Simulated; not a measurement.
Species: the radium ion Ra0.75+. Configuration: [Rn] 7s(up 1, down 0.25) (fractional occupations, a model configuration).

Calculated with a radial shooting solver on a logarithmic mesh with Libxc functionals: scalar-relativistic Kohn-Sham, r2SCAN, spin-polarised, spherical densities, finite nucleus; meta-GGA in the generalised Kohn-Sham scheme; Fermi nuclear charge, rms radius 5.7211 fm.

Energy parts (hartree):
total: -24965.8073
kinetic: 28833.7533
electron-nucleus: -62750.2027
Hartree: 9387.2531
exchange-correlation: -436.6110

Orbitals (lengths in bohr, moments of r in powers of bohr; r(90%) holds 90 % of the orbital's charge):
orbital	occ.	eigenvalue (hartree)	r(90%)	<r>	<r^4>
1s up	1	-3830.977	0.0269	0.01457	2.477e-07
1s down	1	-3830.977	0.0269	0.01457	2.477e-07
2s up	1	-705.4637	0.0954	0.06119	0.00003463
2s down	1	-705.4636	0.0954	0.06119	0.00003463
2p up	3	-594.5975	0.0922	0.05640	0.00003028
2p down	3	-594.5975	0.0922	0.05640	0.00003028
3s up	1	-175.6222	0.232	0.1577	0.001225
3s down	1	-175.6221	0.232	0.1577	0.001225
3p up	3	-144.3540	0.241	0.1610	0.001420
3p down	3	-144.3539	0.241	0.1610	0.001420
3d up	5	-115.2302	0.226	0.1463	0.001095
3d down	5	-115.2301	0.226	0.1463	0.001095
4s up	1	-43.50723	0.492	0.3438	0.02545
4s down	1	-43.50697	0.492	0.3438	0.02545
4p up	3	-33.23630	0.532	0.3683	0.03471
4p down	3	-33.23602	0.532	0.3683	0.03471
4d up	5	-22.19108	0.569	0.3841	0.04476
4d down	5	-22.19076	0.569	0.3841	0.04476
4f up	7	-10.27424	0.605	0.3878	0.05776
4f down	7	-10.27393	0.605	0.3878	0.05776
5s up	1	-9.20912	1.04	0.7337	0.5109
5s down	1	-9.20868	1.04	0.7337	0.5108
5p up	3	-6.14723	1.18	0.8264	0.8490
5p down	3	-6.14668	1.18	0.8263	0.8485
5d up	5	-2.75384	1.46	0.9960	1.991
5d down	5	-2.75260	1.46	0.9958	1.990
6s up	1	-1.47341	2.40	1.683	14.66
6s down	1	-1.47219	2.41	1.685	14.66
6p up	3	-0.78336	3.04	2.092	37.70
6p down	3	-0.78175	3.01	2.079	35.64
7s up	1	-0.25210	6.34	4.427	690.2
7s down	0.25	-0.21423	6.68	4.598	852.8

The highest occupied level is 7s down at -5.829 eV. Spin moment in Bohr magnetons: 0.75. The electron density at the nucleus is 4.846e+06 e/bohr^3 (large components only). Summed over all electrons, <r^2> = 86.59 bohr^2, which gives a Langevin (diamagnetic) susceptibility term of -68.6 x 10^-6 cm^3/mol.

Cost: the run behind this took 0.43 s of wall time on one thread (processor not recorded).
